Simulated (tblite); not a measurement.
Run record: molecular-dynamics run, `[PH2+](B(C)CC)[BH3-]`.

Computed with GFN2-xTB (tblite), gas phase: Langevin dynamics at 600 K from the optimised GFN2-xTB geometry, time step 0.5 fs, friction 0.01 fs⁻¹, 2000 steps. The command runs a driver script over a list of jobs; the input below is this job's line of settings and its coordinates in Å. «temperature» is in K, «steps» counts time steps and «every» is the stride of the printed frames; «frames» go on to single points.

Command:
```bash
OMP_NUM_THREADS=1 python probes_run.py task.json out
```

Input:
```
{"job": {"kind": "md", "xc": "GFN2-xTB", "basis": "xTB", "temperature": 600, "steps": 2000, "every": 50, "frames": 5}, "charge": 0, "multiplicity": 1}
B     -2.673769    -0.611652     1.091312
P     -1.695971    -0.093401    -0.493301
B      0.107231     0.333082    -0.187179
C      0.482138     1.809487     0.193565
C      1.148364    -0.849524    -0.254521
C      2.553819    -0.581989     0.287422
H     -3.787411    -0.841545     0.742572
H     -2.082703    -1.569865     1.492032
H     -2.576199     0.327378     1.821888
H     -2.233968     0.968088    -1.205072
H     -1.717132    -1.024181    -1.521237
H      1.190586     1.868092     1.017551
H     -0.383204     2.420234     0.447952
H      0.973647     2.292680    -0.653076
H      0.728772    -1.718154     0.266790
H      1.236808    -1.174422    -1.298616
H      3.018259     0.247772    -0.239661
H      3.188394    -1.457636     0.169134
H      2.512534    -0.335194     1.345313
```

**Question.** Estimate the output. One trajectory will do; the random numbers aren't given.

**Answer.** 
```
t/fs     T/K      E/eV
    0.0   487.5   -490.36657
   25.0   515.3   -489.51402
   50.0   509.1   -489.23762
   75.0   395.9   -488.98320
  100.0   594.0   -489.19563
  125.0   714.6   -488.86513
  150.0   837.8   -489.17907
  175.0   639.8   -488.72210
  200.0   658.9   -488.68977
  225.0   517.7   -488.53912
  250.0   669.6   -489.03031
  275.0   775.2   -488.86514
  300.0   521.5   -488.81839
  325.0   524.6   -489.10196
  350.0   494.3   -488.89654
  375.0   466.2   -489.26786
  400.0   539.5   -489.16924
  425.0   536.6   -489.17687
  450.0   750.5   -489.07660
  475.0   726.1   -489.23565
  500.0   627.7   -489.47714
  525.0   421.7   -488.98458
  550.0   506.3   -488.70015
  575.0   599.1   -488.96792
  600.0   575.2   -488.58128
  625.0   736.1   -489.18797
  650.0   585.7   -488.90222
  675.0   565.2   -488.83100
  700.0   602.4   -489.09673
  725.0   667.9   -489.28734
  750.0   592.8   -489.39217
  775.0   554.7   -489.49093
  800.0   490.4   -489.22748
  825.0   433.5   -489.21265
  850.0   472.3   -489.26978
  875.0   451.5   -488.97891
  900.0   507.6   -488.91260
  925.0   649.8   -489.00598
  950.0   745.6   -488.77301
  975.0   821.9   -488.93516
 1000.0   844.3   -488.90283
```

E is the potential energy; T comes from the kinetic energy over all 3N coordinates.

**Question.** Sum up the printed frames.

**Answer.** 41 frames over 1000 fs. T runs from 396 K (75 fs) to 844 K (1000 fs), with a mean of 593 K over all frames and 593 K from 500 fs on. E starts at -490.367 eV, peaks 1.827 eV above that at 225 fs, and averages 1.313 eV above it from 500 fs on.

**Question.** Give the last frame.

**Answer.** 1.68 Å rms from the start after alignment:
```
atom  x, y, z in Å
B1     -1.084    0.726    1.803
P2     -0.925   -0.375    0.324
B3      0.321    0.545   -0.606
C4      0.205    1.593   -1.730
C5      1.830    0.028   -0.443
C6      2.223   -0.687    0.910
H7     -0.789    1.785    1.373
H8     -2.202    0.610    2.330
H9     -0.179    0.335    2.423
H10    -2.160   -0.802   -0.353
H11    -0.353   -1.612    0.271
H12     0.965    2.368   -1.578
H13    -0.691    2.198   -1.654
H14     0.100    1.288   -2.752
H15     2.102   -0.776   -1.029
H16     2.529    0.829   -0.565
H17     2.099   -0.283    1.846
H18     3.286   -0.747    0.971
H19     1.897   -1.725    0.785
```

The run took 12 s of wall time on an Intel Xeon Platinum 8488C with one thread, shared host, and the process peaked at 0.18 GiB of memory.
